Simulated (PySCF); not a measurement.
Isomers of C5H14SSi2, one GFN2-xTB conformer each. Single-point energies are computed at PBE0/pcSseg-1 (PySCF, gas phase, no added dispersion term), electronic only.

**Question.** Rank them by PBE0/pcSseg-1 energy, lowest first (kcal/mol).
A. `[CH2:1]=[C:2]([CH3:3])[SiH2:4][S:5][SiH:6]([CH3:7])[CH3:8]` with C1–C2–Si4–S5 2°, C2–Si4–S5–Si6 -171°, Si4–S5–Si6–C7 77°
B. `[CH3:1][CH2:2]/[CH:3]=[CH:4]\[SiH2:5][S:6][SiH2:7][CH3:8]` with C1–C2–C3–C4 -116°, C3–C4–Si5–S6 175°, C4–Si5–S6–Si7 61°, Si5–S6–Si7–C8 57°
C. `[CH3:1][S:2]/[CH:3]=[CH:4]\[C@@H:5]([CH3:6])[SiH2:7][SiH3:8]` with C1–S2–C3–C4 -176°, C3–C4–C5–C6 141°, C4–C5–Si7–Si8 55°
D. `[CH3:1][CH2:2][Si@@H:3]([S:4][SiH3:5])[CH:6]1[CH2:7][CH2:8]1` with C1–C2–Si3–S4 -175°, C2–Si3–S4–Si5 -60°, C2–Si3–C6–C7 -90°
E. `[CH3:1][CH2:2]/[C:3](=[CH:4]/[SiH3:5])[SiH2:6][S:7][CH3:8]` with C1–C2–C3–C4 -107°, C2–C3–Si6–S7 -112°, C3–Si6–S7–C8 -176°
F. `[CH3:1][CH2:2][Si:3]1([CH2:4][SiH3:5])[CH2:6][S:7][CH2:8]1` with C1–C2–Si3–C4 50°, C2–Si3–C4–Si5 58°
G. `[CH3:1][CH2:2][CH2:3]/[CH:4]=[CH:5]\[SiH2:6][S:7][SiH3:8]` with C1–C2–C3–C4 -61°, C2–C3–C4–C5 -94°, C4–C5–Si6–S7 -65°, C5–Si6–S7–Si8 -56°

**Answer.** A (0.0), B (10.3), D (15.5), G (21.2), F (28.2), E (40.8), C (56.2).

As drawn, the highest has an Si–Si bond, which the lowest lacks. GFN2-xTB itself gives, in the same order: 12.1, 5.8, 3.7, 0.0, 45.6, 26.1, 46.8. GFN2-xTB puts CCC/C=C\[SiH2]S[SiH3] lowest instead; measured from each level's own lowest isomer, the values differ by up to 21.2 kcal/mol (CCC/C=C\[SiH2]S[SiH3]: 0.0 against 21.2).

**Question.** Which frontier levels, dipoles and rotational constants go with these structures?

**Answer.** 
| SMILES | HOMO (eV, PBE0/pcSseg-1) | LUMO (eV) | dipole (D) | A, B, C (MHz) |
| --- | --- | --- | --- | --- |
| C=C(C)[SiH2]S[SiH](C)C | -7.02 | -0.15 | 1.92 | 2367, 546.7, 514.0 |
| CC/C=C\[SiH2]S[SiH2]C | -7.06 | -0.54 | 2.88 | 2412, 471.4, 441.0 |
| CC[Si@@H](S[SiH3])C1CC1 | -7.07 | 0.13 | 1.67 | 1370, 838.7, 569.0 |
| CCC/C=C\[SiH2]S[SiH3] | -7.09 | -0.94 | 2.14 | 2265, 510.0, 499.7 |
| CC[Si]1(C[SiH3])CSC1 | -6.11 | 0.08 | 2.63 | 1516, 775.8, 600.4 |
| CC/C(=C/[SiH3])[SiH2]SC | -6.77 | -0.97 | 1.46 | 1167, 886.7, 584.9 |
| CS/C=C\[C@@H](C)[SiH2][SiH3] | -5.99 | -0.02 | 1.85 | 1353, 804.6, 558.1 |

Run times: 7 timed runs behind this (PBE0/pcSseg-1 NMR shielding; inputs of 22 atoms) took 46 s to 3.1 min of wall time each (median 59 s), on one thread of various Arm Neoverse and Intel Xeon processors. The hosts were shared with other jobs.
